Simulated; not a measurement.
Reactions of `CB(N)N`.

Computed with an electronic-structure code on PBE0-D4/def2-TZVP structures; ΔE is electronic, products minus reactants. CCSD(T)/CBS is the MP2 limit (def2-TZVPP, def2-QZVPP) plus CCSD(T) − MP2 in def2-TZVPP, frozen cores. This one scheme is used for every species. Double bonds are as drawn, so ΔE can hold a change between cis and trans. No spin–orbit coupling; open shells (•) take unrestricted orbitals. For Br outer-core shells are correlated without core-valence functions, which leaves a few kJ/mol of doubt a bond. Scalar relativity is left out up to krypton. Each species was taken in one conformer, which may not be the lowest.

(1) Order these by ΔE at CCSD(T)/CBS, lowest first. (An estimate is asked.)
A. `CB(N)N` + H₂ → `CBN` + NH₃
B. `CB(N)N` + `Cl[Si]Br` → `CB(N)Br` + `N[Si]Cl`
C. `CB(N)N` + H–F → `NB(N)F` + CH₄
D. `CB(N)N` + `[SiH3]/C=C/C[SiH3]` → `CB(N)C[SiH3]` + `N/C=C/[SiH3]`
E. `CB(N)N` + `O[SiH3]` → `NB(N)O[SiH3]` + CH₄
F. `CB(N)N` + H₂O → `CB(N)O` + NH₃
G. `CB(N)N` + `O[SiH3]` → `CB(N)O[SiH3]` + NH₃
H. `CB(N)N` → `N[B]N`• + `[CH3]`•

Largest T1 diagnostic: 0.013, for `N[Si]Cl`.

Results:

(1) C (-32.2 kcal/mol), E (-27.6 kcal/mol), G (-8.6 kcal/mol), F (-6.5 kcal/mol), B (+2.3 kcal/mol), A (+15.2 kcal/mol), D (+18.4 kcal/mol), H (+109.8 kcal/mol).

Wall-clock times of runs on species here (2 to 15 atoms): PBE0-D4/def2-TZVPP single point (20 runs), 0.05 to 5.5 s each; PBE0-D4/def2-TZVP vibrational analysis (19 runs), 0.15 s to 4.4 min each. They ran on 2 to 4 threads of various AMD EPYC, Arm Neoverse and Intel Xeon processors (where recorded). Some hosts were shared, and the program was a development build.
